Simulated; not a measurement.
Reactions of `FB[SiH3]`.

Calculated with an electronic-structure code (gas phase, PBE0-D4/def2-TZVP geometries, no zero-point term in ΔE). CCSD(T)/CBS is the MP2 limit (def2-TZVPP, def2-QZVPP) plus CCSD(T) − MP2 in def2-TZVPP, frozen cores. This one scheme is used for every species. Double bonds are as drawn, so ΔE can hold a change between cis and trans. DFT in def2-TZVPP. B3LYP here is the variant with VWN-RPA as its local correlation; programs differ in this. Elements past krypton have def2 core potentials. For In, Se, Sn outer-core shells are correlated without core-valence functions, which leaves a few kJ/mol of doubt a bond. Scalar relativity is left out up to krypton. One conformer a species, not always the lowest.

```json
{"reaction": "`FB[SiH3]` + `BN[SiH2]C` → `BN([SiH3])[SiH2]C` + `BF`", "ωB97M-V (eV)": "-0.72", "B3LYP-D4 (eV)": "-0.69"}
{"reaction": "`FB[SiH3]` + `C/N=C(\\C)BO` → `OBB(F)[SiH3]` + `C/C=N/C`", "ωB97M-V (eV)": "0.31", "B3LYP-D4 (eV)": "0.26"}
{"reaction": "`FB[SiH3]` + `[SiH3]B([SiH3])[SiH3]` → `FB[SiH2][SiH3]` + `[SiH3]B[SiH3]`", "ωB97M-V (eV)": "-0.07", "B3LYP-D4 (eV)": "-0.07"}
{"reaction": "`FB[SiH3]` + ethanol → `CCO[SiH3]` + `BF`", "ωB97M-V (eV)": "-1.20", "B3LYP-D4 (eV)": "-1.20"}
{"reaction": "`FB[SiH3]` + `[BH2][SnH2][CH2]F` → `[BH2][SnH2][BH]F` + `FC[SiH3]`", "ωB97M-V (eV)": "-0.31", "B3LYP-D4 (eV)": "-0.28"}
{"reaction": "`FB[SiH3]` + `OCO[SiH2]O` → `OCOB[SiH3]` + `O[SiH2]F`", "ωB97M-V (eV)": "-0.44", "B3LYP-D4 (eV)": "-0.44"}
{"reaction": "`FB[SiH3]` + `C[SeH]` → `C[Se]B[SiH3]` + H–F", "ωB97M-V (eV)": "0.34", "B3LYP-D4 (eV)": "0.33"}
{"reaction": "`FB[SiH3]` + `NC(N)S` → `NC(S)N[SiH3]` + `BF`", "ωB97M-V (eV)": "-0.80", "B3LYP-D4 (eV)": "-0.79"}
{"reaction": "`FB[SiH3]` + `C[O][In]([F])[Cl]` → `[F][In]([Cl])[O][SiH3]` + `CBF`", "ωB97M-V (eV)": "-2.55", "B3LYP-D4 (eV)": "-2.45"}
{"reaction": "`FB[SiH3]` + `OCCCCl` → `FB[SiH2]Cl` + `CCCO`", "ωB97M-V (eV)": "-1.55", "B3LYP-D4 (eV)": "-1.53"}
```

(1) Give the CCSD(T)/CBS values in the same order. (Best estimate.)

Largest T1 diagnostic: 0.016, for `C[O][In]([F])[Cl]`.

Answers

(1) The calculation gave: -0.73, 0.32, -0.08, -1.20, -0.28, -0.47, 0.16, -0.79, -2.55, -1.54 eV.

Wall times of runs on species here (2 to 15 atoms): PBE0-D4/def2-TZVPP single point (29 runs), 0.15 to 5.5 s each on 2 to 4 threads, plus one NVIDIA H100 GPU for one of the runs; PBE0-D4/def2-TZVP vibrational analysis (25 runs), 1.2 s to 4.2 min each on 2 to 4 threads, plus one NVIDIA H100 GPU for one of the runs. They ran on various AMD EPYC, Arm Neoverse and Intel Xeon processors (where recorded). Some hosts and some GPUs were shared, so the times are rough. The program was a development build.
